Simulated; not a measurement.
Removal energies from the polonium ion Po10+, [Xe] 4f14 5d(3/2: 4, 5/2: 2), by Delta-SCF beside the eigenvalue of the level emptied. Calculated with a radial shooting solver on a logarithmic mesh with Libxc functionals: Dirac Kohn-Sham, relativistic LDA (MacDonald-Vosko exchange, VWN5 correlation), spin-unpolarised, spherical densities, finite nucleus; Fermi nuclear charge, rms radius of each element as measured or else 0.836 A^(1/3) + 0.57 fm. Sub-shells are occupied by j as written (lower j first in brackets).

removed from                                       final configuration  Delta-SCF (eV)  -eigenvalue (eV)
5d5/2                                     [Xe] 4f14 5d(3/2: 4, 5/2: 1)          188.15            177.74
5d3/2                                     [Xe] 4f14 5d(3/2: 3, 5/2: 2)          192.79            182.17
5p3/2         [Kr] 4d10 4f14 5s2 5p(1/2: 2, 3/2: 3) 5d(3/2: 4, 5/2: 2)          262.13            250.39
5p1/2         [Kr] 4d10 4f14 5s2 5p(1/2: 1, 3/2: 4) 5d(3/2: 4, 5/2: 2)          292.10            279.58

Time and hardware: 5 timed runs behind this needed 0.21 s of wall time each, on one thread (processor not recorded).
